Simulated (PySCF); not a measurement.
C2H4ClFSi2, SMILES [SiH2](Cl)C#C[SiH2]F.

The structure is a stationary point at PBE0-D3(BJ)/def2-SVP. The structure was generated by enumeration, and PubChem lists no compound with its InChIKey, so it may never have been made.

Two levels are set side by side: PBE/def2-TZVP (PySCF) and HF/def2-TZVP (PySCF). Same geometry, gas phase. Differences are taken from unrounded values.

```
quantity                         HF
---------------------------  ------
orbital gap (eV)              13.00
highest occupied level (eV)  -11.26
lowest empty level (eV)        1.74
dipole moment (D)              0.24
mean polarisability (bohr³)    77.5
```

What does PBE give, and how far is it from HF? (Estimate from the structure and the level; the computed values follow.)


```csv
quantity,PBE,PBE minus HF
orbital gap (eV),4.76,-8.24
highest occupied level (eV),-7.38,3.89
lowest empty level (eV),-2.61,-4.35
dipole moment (D),0.25,0.00
mean polarisability (bohr³),88.2,10.7
```

Without exact exchange PBE keeps part of each electron's self-repulsion, which lifts occupied levels and narrows the gap. Loosely held outer electrons make PBE densities more polarisable. Differences between two approximate levels are no errors against the true value.

Rough cost on one machine, each run with all the roots and properties that it gave: HF against PBE about 1/3.
